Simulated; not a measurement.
A set of 12 reactions (hydrolysis), with CCSD(T)/CBS values in kJ/mol:

```tsv
reaction	ΔE
`FC[SiH]1C[SiH2]1` + H₂O → `OC[SiH]1C[SiH2]1` + H–F	-8.3
`[F][Hf]([Cl])([Cl])[Br]` + H₂O → `[OH][Hf]([F])([Cl])[Cl]` + HBr	23.3
`[F][Hf]([Cl])([Cl])[Br]` + H₂O → `[OH][Hf]([F])([Cl])[Br]` + HCl	21.2
`[BH2][GeH2][SiH2]C` + H₂O → `[BH2][GeH2][OH]` + `C[SiH3]`	8.5
`[CH3][Ta]([NH2])([F])=[S]` + H₂O → `[NH2][Ta]([OH])([F])=[S]` + CH₄	-148.5
`O=[CH][SnH2][GeH3]` + H₂O → `O=[CH][SnH2][OH]` + GeH₄	32.9
`C[N](C)[Y]([F])[N](C)C` + H₂O → `C[N](C)[Y]([OH])[N](C)C` + H–F	58.9
`[BH2][GeH2][SiH2]C` + H₂O → `C[SiH2][GeH2][OH]` + BH₃	-8.3
`C[SiH2]C1=NC1` + H₂O → `O[SiH2]C1=NC1` + CH₄	-91.1
`Cl[SiH](Cl)[O][GeH3]` + H₂O → `O[SiH](Cl)Cl` + `[OH][GeH3]`	27.5
`N[Si]([SiH3])(Cl)Cl` + H₂O → `N[Si](O)(Cl)Cl` + SiH₄	-111.3
`F[SiH](F)[SiH2]Cl` + H₂O → `O[SiH2][SiH](F)F` + HCl	14.4
```

Isolated molecules relaxed with PBE0-D4/def2-TZVP; ΔE leaves out vibrations. CCSD(T)/CBS adds triple-zeta CCSD(T) − MP2 to the extrapolated MP2 energy (def2 sets, frozen cores). This one scheme is used for every species. DFT in def2-TZVPP. B3LYP here is the variant with VWN-RPA as its local correlation; programs differ in this. def2 core potentials past Kr. For Br, Ge, Hf, Sn, Ta, Y outer-core shells are correlated without core-valence functions, which leaves a few kJ/mol of doubt a bond. Scalar relativity is left out up to krypton. One conformer a species, not always the lowest. Close contacts that the SMILES don't draw, and that count in the energies: H···Si 1.63 Å in `FC[SiH]1C[SiH2]1`; H···Si 1.64 Å in `OC[SiH]1C[SiH2]1`.

Give the mean, mean absolute and largest difference (level minus CCSD(T)/CBS, kJ/mol) for: PBE-D4, PBE0-D4, B3LYP-D4, ωB97X-V, B2PLYP, PBE, PBE0, B3LYP, HF/def2-TZVPP, SCS-MP2/def2-TZVPP, CCSD(T)/def2-TZVPP, SCS-MP2/def2-QZVPP, HF/CBS(def2), CCSD/CBS(def2). (Best estimate.)

The calculation gave: 
```csv
level,mean,mean absolute,largest
PBE-D4,2.9,6.2,19.3
PBE0-D4,2.6,4.6,11.7
B3LYP-D4,-4.1,5.6,-12.5
ωB97X-V,-6.0,7.8,-12.9
B2PLYP,-7.1,8.5,-14.3
PBE,1.0,6.0,15.5
PBE0,0.7,4.1,-11.3
B3LYP,-7.2,10.1,-15.7
HF/def2-TZVPP,-13.1,16.9,-37.7
SCS-MP2/def2-TZVPP,-7.7,7.9,-17.7
CCSD(T)/def2-TZVPP,-4.1,4.1,-6.6
SCS-MP2/def2-QZVPP,-5.5,5.7,-14.9
HF/CBS(def2),-12.9,17.2,-38.7
CCSD/CBS(def2),-1.1,1.8,-3.5
```

The largest T1 diagnostic in the set is 0.020, for `[NH2][Ta]([OH])([F])=[S]` (customary mark 0.02).

CCSD(T)/CBS is a level of theory with its own doubt, and the functionals carry their triple-zeta basis error, so these figures describe this set and don't rank the functionals.

Wall-clock times of runs on species here (2 to 21 atoms): PBE-D4/def2-TZVPP single point (32 runs), 0.2 to 7.5 s each on 2 to 4 threads, plus one NVIDIA H100 GPU for 2 of the runs; wB97X-V/def2-TZVPP single point (32 runs), 0.4 to 20 s each on 2 to 4 threads, plus one NVIDIA H100 GPU for 2 of the runs; MP2/def2-QZVPP single point (19 runs), 4.4 to 60 s each on 2 to 4 threads, plus one NVIDIA H100 GPU for 2 of the runs; PBE0-D4/def2-TZVP vibrational analysis (25 runs), 0.8 s to 5.6 min each on 2 to 4 threads. They ran on various AMD EPYC, Arm Neoverse and Intel Xeon processors (where recorded). Some hosts and some GPUs were shared with other jobs. The program was a development build.
